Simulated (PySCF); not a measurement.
## NMR parameters of [WO3F]-

[WO3F]-, [FO3W]-, point group C3v.

Geometry:
```csv
atom,x (Å),y (Å),z (Å)
W1,0.011,0.023,0.012
O2,-0.027,-0.062,1.752
O3,1.665,0.175,-0.515
O4,-0.885,1.423,-0.511
F5,-0.764,-1.559,-0.737
```

Total charge -1.

GIAO calculations in PySCF 2.14.0 with density-fitted response routines on the PBE0-D3(BJ)/def2-SVP structure: isolated species, scalar relativity only through the core potential, equivalent atoms averaged; basis pcSseg-1 (def2-TZVP on W).

**Question.** Give the isotropic shieldings (ppm) with KT2, PBE0.

**Answer.** 
```csv
atoms,environment,KT2,PBE0
F5,fluorine bonded to W,257.4,279.9
O2/O3/O4,oxygen bonded to W,-310.8,-349.7
HOMO–LUMO gap (eV),–,5.20,7.58
```

**Question.** And the chemical shifts, against references computed in the same way?

**Answer.** 
```csv
atoms,"nucleus, reference",KT2,PBE0
F5,"19F, CFCl3",-118.8,-102.7
O2/O3/O4,"17O, H2O",641.4,684.2
```

**Question.** Which part of the shielding of F5 depends on the functional?

**Answer.** Diamagnetic: KT2 477, PBE0 476 ppm; paramagnetic: KT2 -219, PBE0 -196 ppm. The diamagnetic part, set mainly by inner electrons, hardly moves; the paramagnetic part goes with low-lying magnetically allowed excitations and carries the spread.

W is described by an effective core potential, so it has no shielding of its own here; spin–orbit effects on the atoms bonded to it, which can be large, are absent, and the values of these neighbours are rough. Unscaled 19F shifts against computed CFCl3 carry errors that often reach 10 to 50 ppm. Unscaled 17O shifts of doubly bonded oxygen tend to come out too high, by tens of ppm or more. Experimental scales use liquid or dissolved standards, which lie at an offset from isolated H2O (liquid H2O: subtract about 36 ppm).

Wall time of the runs with 5 atoms in the input: PBE0/pcSseg-1 W:def2-TZVP NMR shielding, 4.6 s; KT2/pcSseg-1 W:def2-TZVP NMR shielding, 7.6 s. They ran on one thread (processor not recorded). The times give a sense of scale, and aren't a controlled comparison.
